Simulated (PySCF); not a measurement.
NICS in rings of unrelated molecules.

Probes without a nucleus sit at each ring's centroid and 1 Å off its mean plane on both sides; NICS is minus the shielding there, NICSzz its component along the normal. Level: GIAO PBE0/pcSseg-1 (PySCF, non-relativistic, gas phase) on the PBE0-D3(BJ)/def2-SVP geometries, one conformer each. Atom numbers follow the mapped SMILES.

Question: Order these rings by mean NICS(1)zz, lowest (most negative) first (ppm).
A. ring C1–C2–C3–C4–C5 in `[cH:1]1[cH:2][cH:3][cH-:4][cH:5]1` (charge -1)
B. ring P3–C4–C5–C6–C9 in `[CH3:1][CH2:2][P:3]1[CH2:4][CH2:5][C:6]([O:7][CH3:8])=[C:9]1[SiH3:10]`
C. ring C3–C4–C5 in `[CH2:1]=[CH:2][c:3]1[cH:4][cH+:5]1` (charge +1)
D. ring P6–O8–C9–C10–O11 in `[CH3:1][CH2:2][CH2:3][CH2:4][O:5][P:6]1(=[O:7])[O:8][CH2:9][CH2:10][O:11]1`
E. ring Si4–Si5–Si6–Si7 in `[O:1]=[CH:2][O:3][SiH:4]1[SiH2:5][SiH2:6][SiH2:7]1`

Answer: A (-33.8), C (-23.9), D (-3.2), B (-1.6), E (3.7).

```
                       SMILES                                                          ring  NICS(0)  NICS(1)  NICS(1)zz  HOMA  rms pucker (Å)  ring atoms with four or more neighbours
                  c1cc[cH-]c1              5-membered carbocycle; formal bonds all aromatic    -15.5    -12.7      -33.8  0.84            0.00                                        0
                 C=Cc1c[cH+]1  3-membered carbocycle; bonds drawn aromatic by RDKit's count    -23.9    -13.1      -23.9  0.88            0.00                                        0
             CCCCOP1(=O)OCCO1       5-membered ring with 2 O and P; formal bonds all single     -8.1     -3.0       -3.2     –            0.14                                        3
         CCP1CCC(OC)=C1[SiH3]       5-membered ring with P; formal bonds 1 double, 4 single     -3.2     -3.2       -1.6     –            0.10                                        2
O=CO[SiH]1[SiH2][SiH2][SiH2]1            4-membered ring with 4 Si; formal bonds all single      2.2     -0.8        3.7     –            0.09                                        4
```

NICS(0) gives another order. The isotropic NICS(1) gives another order. HOMA uses Krygowski's 1993 parameters; it is left out where a ring has a four-coordinate atom, a triple bond, no multiple bond or a kind of bond without parameters. NICS(1) and NICS(1)zz are means over the two faces.

Cost: 5 timed runs behind this (PBE0/pcSseg-1 NMR shielding; inputs of 10 to 25 atoms) took 5.6 to 68 s of wall time each (median 27 s), on one thread of Arm Neoverse V1 or Arm Neoverse V2 (where recorded). Some hosts were shared with other jobs, which can slow a run.
